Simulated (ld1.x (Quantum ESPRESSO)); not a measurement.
# Building the ultrasoft potential for Cr (PBEsol, scalar-relativistic).

ld1.x (Quantum ESPRESSO) 7.5 input, shortened:

```
&input
   title='Cr', zed=24., rel=1, dft='PBESOL', iswitch=3,
   config='[Ar] 3d5 4s0 4p0 4f-2'
 /
 &inputp
   pseudotype=3, tm=.true., lloc=-1, rcloc=1.40,
   nlcc=.false.,
   which_augfun='PSQ', rmatch_augfun_nc=.true.
 /
8
4S  1  0   0.00   0.00  1.45  1.85  0.0
4S  1  0   0.00   1.05  1.45  1.85  0.0
4P  2  1   0.00   0.00  2.05  2.65  0.0
4P  2  1   0.00   1.15  2.05  2.65  0.0
3D  3  2   5.00   0.00  1.60  2.05  0.0
3D  3  2   0.00  -0.30  1.60  2.05  0.0
4F  4  3  -2.00   0.50  2.00  2.45  0.0
4F  4  3  -2.00   1.85  2.00  2.45  0.0
 &test
   configts(1)='3d5 4s0 4p0'
 /
```

All-electron outer shells of the reference configuration (PBEsol, scalar-relativistic, ld1.x):

```json
{"shell": "3p", "level (eV)": "-52.33", "outermost node (bohr)": "0.33", "outermost maximum (bohr)": "0.80"}
{"shell": "3d", "level (eV)": "-9.84", "outermost node (bohr)": "–", "outermost maximum (bohr)": "0.84"}
{"shell": "4s", "level (eV)": "-9.84", "outermost node (bohr)": "1.12", "outermost maximum (bohr)": "2.58"}
{"shell": "4p", "level (eV)": "-5.86", "outermost node (bohr)": "1.24", "outermost maximum (bohr)": "3.27"}
```

Problem. Is the overlap operator S = 1 + Σ q|β⟩⟨β| positive definite (Bessel basis up to 400 Ry)?

Solution. No: its lowest eigenvalue is -0.110, in the s channel, so the generalised eigenproblem breaks down once the basis is large enough.

Its largest configuration-test error is -1414 meV (3d2 4s0 4p0), which is poor. 4 of 7 tests not solved or not reliable. Not counted: 3d5 4s1 4p0 (solver errors, printed error -2.9 eV); 3d4 4s1 4p0 (solver errors, printed error -3.5 eV); 3d4 4s1 4p1 (solver errors, printed error -8.4 eV).

The ghost test of this file was not conclusive. Its overlap operator is not positive definite in a basis up to 400 Ry (lowest eigenvalue s -0.11), so the file is unfit for use: the generalised eigenproblem breaks down once the basis is large enough, and its test numbers describe a broken file.

Cost: the run behind this took 2 s (wall time) on one thread (processor not recorded).
